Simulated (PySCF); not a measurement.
Two-component Hartree-Fock for Pa⁸⁹⁺ (protactinium, charge +89)

Start: 1s2. Calculated with PySCF 2.14 in an even-tempered Gaussian basis (15 s from 40 bohr⁻², ratio 2.6; 13 p from 52 bohr⁻², ratio 2.6; 6 d from 53 bohr⁻², ratio 2.8; 3 f from 2200 bohr⁻², ratio 2.8): generalised Hartree-Fock with the X2C-1e Hamiltonian and a Gaussian nucleus; spin-orbit coupling (SO) screened by Boettger's factors.

```json
{"spinor shell": "1s1/2", "electrons": "2", "ε, screened SO (eV)": "-126696.9", "weight of nominal j (screened SO)": "1.000", "rms radius, screened SO (bohr)": "0.0154"}
```

```tsv
quantity	screened SO
E (hartree)	-9387.81202
M_J	0
⟨J²⟩	0.000
⟨L²⟩	0.000
⟨S²⟩	0.000
```

Breit and QED terms are absent; they matter most for the inner s and p1/2 levels.

Densities and radii are taken from the X2C orbitals without a picture-change correction, which distorts them close to the nucleus.
